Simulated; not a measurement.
Tc3+, configuration [Kr] 4d4. Calculated with a radial shooting solver on a logarithmic mesh with Libxc functionals: Dirac Kohn-Sham, LDA (Slater exchange, Perdew-Wang correlation), spin-unpolarised, spherical densities, finite nucleus; open shells fill j = l - 1/2 first; Fermi nuclear charge, rms radius 4.4112 fm.

Unscreened Slater integrals over Kohn-Sham orbitals (hartree). Large and small components are both included. Empty in this configuration: 4d5/2.

\begin{tabular}{lr}
integral & value \\ \hline
F0(4d3/2,4d3/2) & 0.59719 \\
F2(4d3/2,4d3/2) & 0.30099 \\
F0(4d3/2,4p3/2) & 0.66776 \\
F2(4d3/2,4p3/2) & 0.32990 \\
G1(4d3/2,4p3/2) & 0.41377 \\
G3(4d3/2,4p3/2) & 0.25284 \\
F0(4d3/2,4p1/2) & 0.67372 \\
G1(4d3/2,4p1/2) & 0.41018 \\
F0(4d3/2,4s1/2) & 0.69180 \\
G2(4d3/2,4s1/2) & 0.29914 \\
F0(4d3/2,4d5/2) & 0.59474 \\
F2(4d3/2,4d5/2) & 0.29978 \\
G2(4d3/2,4d5/2) & 0.29967 \\
G4(4d3/2,4d5/2) & 0.19645 \\
F0(4p3/2,4p3/2) & 0.77129 \\
F2(4p3/2,4p3/2) & 0.40499 \\
F0(4p3/2,4p1/2) & 0.78081 \\
G2(4p3/2,4p1/2) & 0.40909 \\
F0(4p3/2,4s1/2) & 0.80965 \\
G1(4p3/2,4s1/2) & 0.54691 \\
F0(4p3/2,4d5/2) & 0.66426 \\
F2(4p3/2,4d5/2) & 0.32726 \\
G1(4p3/2,4d5/2) & 0.40948 \\
G3(4p3/2,4d5/2) & 0.25016 \\
F0(4p1/2,4p1/2) & 0.79079 \\
F0(4p1/2,4s1/2) & 0.82097 \\
G1(4p1/2,4s1/2) & 0.55905 \\
F0(4p1/2,4d5/2) & 0.67010 \\
G3(4p1/2,4d5/2) & 0.24747 \\
F0(4s1/2,4s1/2) & 0.85528 \\
F0(4s1/2,4d5/2) & 0.68784 \\
G2(4s1/2,4d5/2) & 0.29488 \\
F0(4d5/2,4d5/2) & 0.59232 \\
F2(4d5/2,4d5/2) & 0.29862 \\
F4(4d5/2,4d5/2) & 0.19576 \\
\end{tabular}

Timing: the run behind this took 0.2 s on one thread (processor not recorded).
